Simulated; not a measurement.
One composition, many first guesses: Al(iBu)3. Multiplicity 1 throughout.

Start A:

```xyz
40

Al     0.0416     0.2660    -0.4625
C      2.0608     0.2660    -0.4625
C      2.6343     0.8091     0.8561
C      2.3577    -0.1610     1.9985
C      2.0118     2.1617     1.1739
H      2.3885     0.9382    -1.2722
H      2.5495    -0.6944    -0.6778
H      3.7220     0.9379     0.7636
H      1.2790    -0.3046     2.0913
H      2.7415     0.2272     2.9411
H      2.8209    -1.1271     1.8105
H      0.9262     2.0425     1.2644
H      2.2108     2.8758     0.3777
H      2.3946     2.5674     2.1090
C     -0.9678     2.0144    -0.4625
C     -2.4354     1.9929    -0.0095
C     -2.5310     1.6472     1.4730
C     -3.2230     0.9759    -0.8267
H     -0.9329     2.3882    -1.4993
H     -0.4454     2.7862     0.1230
H     -2.8841     2.9847    -0.1655
H     -2.0755     0.6734     1.6435
H     -3.5695     1.6122     1.7980
H     -2.0080     2.3857     2.0762
H     -2.7456    -0.0062    -0.7365
H     -3.2441     1.2543    -1.8791
H     -4.2489     0.8959    -0.4732
C     -0.9684    -1.4834    -0.4625
C     -0.1962    -2.6874    -1.0197
C      0.9767    -3.0280    -0.1091
C      0.3087    -2.3751    -2.4223
H     -1.8785    -1.3573    -1.0706
H     -1.3343    -1.7491     0.5409
H     -0.8590    -3.5628    -1.0752
H      1.6480    -2.1701    -0.0579
H      1.5313    -3.8860    -0.4849
H      0.6295    -3.2550     0.8963
H      0.9244    -1.4701    -2.3880
H     -0.5215    -2.1951    -3.1011
H      0.9112    -3.1901    -2.8181
```
Charge 0, spin multiplicity 1.

Calculation: B3LYP (VWN5)/def2-SVP, restricted.

```csv
,start,first stationary point,final structure,point group,ΔE (kcal/mol)
A,ligands placed rigidly round Al1: trigonal planar,very flat minimum,"same bonds, trigonal planar",C1,0.0
B,reference geometry (rough xTB geometry),very flat minimum,"same bonds, trigonal planar",C1,0.1
C,ligands placed rigidly round Al1: trigonal pyramidal,very flat minimum,"same bonds, trigonal planar",C1,0.0
```

ΔE is the electronic energy of the final structure above the lowest one found. Bonds are judged by distance (1.2 times the sum of covalent radii, 1.32 for bridging hydrogen, 1.5 where pieces are held stiffly; atoms across a flat four-ring of two O, N, S or halogen bridges, and doubly bridged s-block atoms, are not joined). These are local relaxations, not a global search.
